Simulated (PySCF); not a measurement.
Molecule: SMILES CO[Si@@H](O)[SeH], CH6O2SeSi.

Mapped SMILES: `[CH3:1][O:2][Si@@H:3]([OH:4])[SeH:5]`. Hydrogens are named by the atom that carries them.

Geometry PBE0-D3(BJ)/def2-SVP throughout; GIAO in PySCF, gas phase, one conformer, non-relativistic; equivalent atoms averaged; functional PBE0.

(1) How do the absolute shieldings σ depend on the basis set? (ppm; last column core-seconds on 1 thread of an Arm Neoverse N1, shared host)

(2) Which nucleus moves most, in ppm?

(3) Taking the largest basis, cc-pVTZ (251 functions), as the yardstick, rank the others by their worst heavy-atom deviation.

Results:

(1) 
```tsv
basis set	functions	C1	O4	O2	Si3	Se5	H(Si3)	H(C1)	H(O4)	H(Se5)	core-s
pcSseg-0	77	138.2	267.6	309.7	351.0	2201.7	26.65	28.96	31.33	32.67	12
6-31G*	104	144.6	254.4	296.5	408.7	2159.7	26.27	28.44	30.04	31.40	19
cc-pVDZ	117	147.4	263.1	297.0	426.6	2173.6	25.98	27.83	29.60	31.08	23
def2-SVP	122	145.3	262.2	298.3	423.6	2157.5	25.99	27.97	29.43	31.10	21
aug-cc-pVDZ	186	145.6	255.8	296.4	417.9	2174.1	25.56	27.73	29.81	30.82	44
def2-TZVP	214	135.1	242.6	284.7	344.0	2119.8	25.67	27.93	29.71	30.87	50
cc-pVTZ	251	136.0	248.1	288.9	366.1	2140.5	25.67	27.74	29.35	30.76	69
```

(2) Si3 (silicon bonded to 2 O, Se, H): from 344.0 ppm with def2-TZVP to 426.6 ppm with cc-pVDZ. The smallest spread is 1.09 ppm, at H(Si3). Proton shifts span only some 12 ppm, so a few tenths of a ppm matter as much there as several ppm in carbon.

(3) def2-TZVP 22.0 ppm (214 functions), 6-31G* 42.6 ppm (104 functions), aug-cc-pVDZ 51.8 ppm (186 functions), def2-SVP 57.6 ppm (122 functions), cc-pVDZ 60.6 ppm (117 functions), pcSseg-0 61.2 ppm (77 functions).

Relativistic effects, spin–orbit coupling among them, are left out; they matter for Se and for the light atoms bonded to it.

A small basis that lands close on one nucleus may do so by chance; judge by the trend and by all nuclei.
